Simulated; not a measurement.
The numbers below are computed, except where a source is named.
Species: Ac3+. Configuration: [Hg] 6p5 7f1 (not the ground configuration). Code: a radial shooting solver on a logarithmic mesh with Libxc functionals. Model: Dirac Kohn-Sham, PBEsol, spin-unpolarised, spherical densities, point nucleus; open shells are shared between the two j in proportion to 2j + 1.

Normalised radial functions P(r) = r R(r) (large component), r in bohr:

r            6s1/2    6p3/2    7f7/2
0.0007934   0.0506   0.0007   0.0000
0.00111     0.0630   0.0013   0.0000
0.001566    0.0777   0.0025   0.0000
0.002191    0.0933   0.0045   0.0000
0.003091    0.1088   0.0083   0.0000
0.00436     0.1204   0.0150   0.0000
0.006102    0.1223   0.0261   0.0000
0.008607    0.1064   0.0444   0.0000
0.01204     0.0644   0.0712   0.0000
0.01699    -0.0103   0.1071   0.0001
0.02396    -0.1056   0.1433   0.0005
0.03353    -0.1779   0.1572   0.0014
0.0473     -0.1598   0.1136   0.0043
0.06619    -0.0049  -0.0092   0.0112
0.09337     0.2105  -0.1687   0.0267
0.1317      0.2280  -0.2037   0.0537
0.1843     -0.0851   0.0076   0.0853
0.26       -0.3664   0.2842   0.0995
0.3638     -0.0739   0.1897   0.0648
0.5131      0.4810  -0.2774  -0.0283
0.7238      0.3243  -0.4387  -0.1379
1.013      -0.4978   0.0787  -0.1901
1.429      -0.9700   0.7321  -0.1337
1.999      -0.6889   0.8238   0.0328
2.82       -0.2262   0.4373   0.2372
3.978      -0.0309   0.1088   0.2730
5.567      -0.0015   0.0111  -0.0133
7.852      0.0000   0.0003  -0.3901
10.99      0.0000   0.0000  -0.3232
15.5       0.0000   0.0000  -0.0639
21.86      0.0000   0.0000  -0.0026

6s1/2: eigenvalue -70.036 eV, 5 radial nodes at r = 0.0163, 0.0667, 0.171, 0.380, 0.836 bohr, <r> = 1.57 bohr, 90 % of the charge inside 2.22 bohr. 6p3/2: eigenvalue -46.571 eV, 4 radial nodes at r = 0.0649, 0.183, 0.423, 0.976 bohr, <r> = 1.93 bohr, 90 % of the charge inside 2.74 bohr. 7f7/2: eigenvalue -7.365 eV, 3 radial nodes at r = 0.469, 1.89, 5.51 bohr, <r> = 8.37 bohr, 90 % of the charge inside 11.7 bohr.

Timing: the calculation behind this needed 0.23 s of wall time on one thread (processor not recorded).
